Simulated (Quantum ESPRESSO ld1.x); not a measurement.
The thorium ion Th76+, 14 electrons, occupied as [Ne] 3s2 3p2 (the NIST ground configuration). All-electron calculation, Dirac Kohn-Sham, LDA (Slater exchange, Perdew-Zunger correlation), spin-unpolarised, spherical densities, point nucleus; open shells fill j = l - 1/2 first. Program: ld1.x of Quantum ESPRESSO 7.5.

Normalised radial functions P(r) = r R(r) (large component), r in bohr:

```
   r/bohr * 3d3/2, o 3d5/2, + 4s1/2 (the largest magnitude, 2.86, reaches the edge; | marks zero, & curves that meet)
 0.000992                             &  +
 0.001411                             &   +
  0.00199                             &    +
 0.002829                             &     +
 0.003991                             &      +
 0.005674                             &      +
 0.008004                             &     +
  0.01138                             |&  +
  0.01605                             +o*
  0.02283                       +     |  o*
   0.0322                   +         |     o*
  0.04578                    +        |           o*
  0.06458                             +                   o*
  0.09183                             |           +             o*
   0.1295                             |           +             &
   0.1842                     +       |                &
   0.2598       +                     |     &
   0.3694               +             |&
   0.5211                          +  &
    0.741                             &
```

3d3/2 (empty): eigenvalue -9500.0 eV, 0 radial nodes, <r> = 0.124 bohr, 90 % of the charge inside 0.190 bohr. 3d5/2 (empty): eigenvalue -9287.1 eV, 0 radial nodes, <r> = 0.129 bohr, 90 % of the charge inside 0.195 bohr. 4s1/2 (empty): eigenvalue -5838.2 eV, 3 radial nodes at r = 0.0159, 0.0645, 0.164 bohr, <r> = 0.265 bohr, 90 % of the charge inside 0.375 bohr.

The calculation behind this took 0.64 s (wall time) on one thread (processor not recorded).
